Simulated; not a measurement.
C₆H₁₀MnO₆, relaxed as a sextet with UKS r2SCAN-D4/def2-SVP, starting from the GFN2-xTB geometry. Force threshold 0.03 eV/Å.

In the sextet geometry the species has come apart into loosely held pieces.

Start:

```xyz
23

Mn   -0.3295   -0.1260    0.1204
O    -1.6378    0.2601   -2.0912
H    -1.2199   -0.5257   -2.4717
H    -1.0863    1.0095   -2.3451
O    -2.6667   -0.7463    0.4282
H    -3.0155   -0.4757   -0.4316
H    -2.9032   -0.0525    1.0572
O     0.8032    1.5171   -0.7557
C     1.1021    2.5996   -0.1884
C     0.4537    3.2005    0.8886
C    -0.6182    2.6100    1.5625
O    -1.2031    1.5386    1.2719
H     1.9827    3.1313   -0.5862
H     0.8379    4.1361    1.2600
H    -0.9849    3.1462    2.4545
O     0.1673   -1.7330   -1.3931
C     0.8961   -2.7305   -1.1875
C     1.5896   -3.0705   -0.0262
C     1.5593   -2.3158    1.1487
O     0.9383   -1.2508    1.3564
H     1.0044   -3.4365   -2.0297
H     2.1783   -3.9731   -0.0333
H     2.1523   -2.7124    1.9914
```

```
step  energy (eV)  largest force component (eV/Å)  SCF passes
   1  -49963.3632                           1.274          26
   2  -49963.6894                           0.450          27
   3  -49963.7010                           0.406          24
   4  -49963.7124                           0.209          24
   5  -49963.7146                           0.142          24
   6  -49963.7182                           0.072          24
   7  -49963.7192                           0.030          24
   8  -49963.7201                           0.034          23
   9  -49963.7206                           0.052          23
  10  -49963.7212                           0.059          23
  11  -49963.7218                           0.061          23
  12  -49963.7230                           0.146          24
  13  -49963.7240                           0.331          26
  14  -49963.7330                           0.452          24
  15  -49963.7540                           0.277          26
  16  -49963.7577                           0.787          27
  17  -49963.7765                           0.340          25
  18  -49963.7861                           0.107          23
  19  -49963.7940                           0.172          23
  20  -49963.7966                           0.167          24
  21  -49963.8002                           0.033          23
  22  -49963.8006                           0.020          24
```

Force components are those of the run's own axes.

End:

Cartesian coordinates in Å:
```
Mn -0.2243 -0.2034 0.5106
O -1.4963 0.1287 -2.4686
H -0.9553 -0.6825 -2.3629
H -0.8419 0.8081 -2.2117
O -2.3101 -0.2571 -0.0320
H -2.2183 -0.0855 -1.0253
H -2.8204 0.4824 0.3259
O 0.3037 1.4132 -0.7394
C 0.4837 2.6219 -0.3846
C 0.2461 3.1735 0.8800
C -0.2985 2.4523 1.9645
O -0.6133 1.2330 1.9821
H 0.8613 3.3138 -1.1680
H 0.4586 4.2356 1.0246
H -0.4790 3.0282 2.9002
O 0.0864 -1.5864 -1.0942
C 0.7818 -2.6476 -1.0596
C 1.4988 -3.1437 0.0376
C 1.5419 -2.5126 1.2959
O 0.9672 -1.4395 1.6290
H 0.8258 -3.2434 -1.9965
H 2.0540 -4.0759 -0.0903
H 2.1480 -3.0131 2.0828
```

Bonds lost: Mn1–O2 (atoms count from 1). The end holds 2 separate pieces.

The force fell under the threshold at step 7, but the optimiser went on and released 0.081 eV more. No frequencies were taken in this run, so the end may be a saddle point.

It took 2.8 min on 8 threads of Arm Neoverse V1 on a shared host.
